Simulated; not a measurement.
Coupled-cluster diagnostics for mer-Cr(CNMe)3(CO)3 (C₉H₉CrN₃O₃).

Geometry of the singlet (r2SCAN-D4/def2-SVP):

```xyz
25

C     1.463    0.415   -1.390
C     3.161    1.684   -2.871
C    -1.010   -1.640    0.726
C    -2.631   -3.127    2.085
C    -0.373    1.013    0.547
C    -1.170    3.175    1.721
C     0.801   -2.170   -1.172
C     1.537   -0.820    0.998
C    -1.097   -0.367   -1.641
Cr    0.225   -0.609   -0.329
N     2.229    1.031   -2.050
N    -1.766   -2.287    1.368
N    -0.737    2.002    1.083
O     1.159   -3.140   -1.695
O     2.346   -0.951    1.816
O    -1.912   -0.219   -2.449
H     3.704    0.957   -3.498
H     3.899    2.233   -2.263
H     2.658    2.404   -3.536
H    -2.433   -4.186    1.847
H    -3.683   -2.909    1.835
H    -2.500   -2.988    3.171
H    -1.144    4.029    1.025
H    -0.523    3.410    2.582
H    -2.204    3.061    2.088
```

Correlated methods freeze 20 core orbitals; core or outer-core shells of Cr are correlated, in sets that lack core-valence functions. Another isomer (singlet) lies 1.16 eV lower at PBE0-D4/def2-TZVP; other spin states weren't run for this one.

(1) Estimate the CCSD(T) correlation energy, the shares of MP2 and (T), T1 and the reference's ⟨S²⟩ for: charge 0, singlet, own geometry in def2-SVP; and the rough time on 2 threads of AMD EPYC 7R13 on a shared host and a share (18 GiB) of an NVIDIA H100 80GB HBM3.

## Answers

(1) 
| state | basis | correlation (eV) | MP2 share (%) | (T) share (%) | T1 | ⟨S²⟩ (pure) | wall time | remarks |
| --- | --- | --- | --- | --- | --- | --- | --- | --- |
| charge 0, singlet, own geometry | def2-SVP | -78.294 | 97.8 | 5.2 | 0.026 | 0.00 (0.00) | 46 s | flagged by the program, restricted SCF unstable |
Customary marks for T1 are 0.02 (closed shells), 0.045 (open shells) and about 0.05 (3d metals). T1 exceeds 0.02 in 1 of 1 rows and 0.045 in 0; the higher it lies, the less the single-reference result can be trusted.
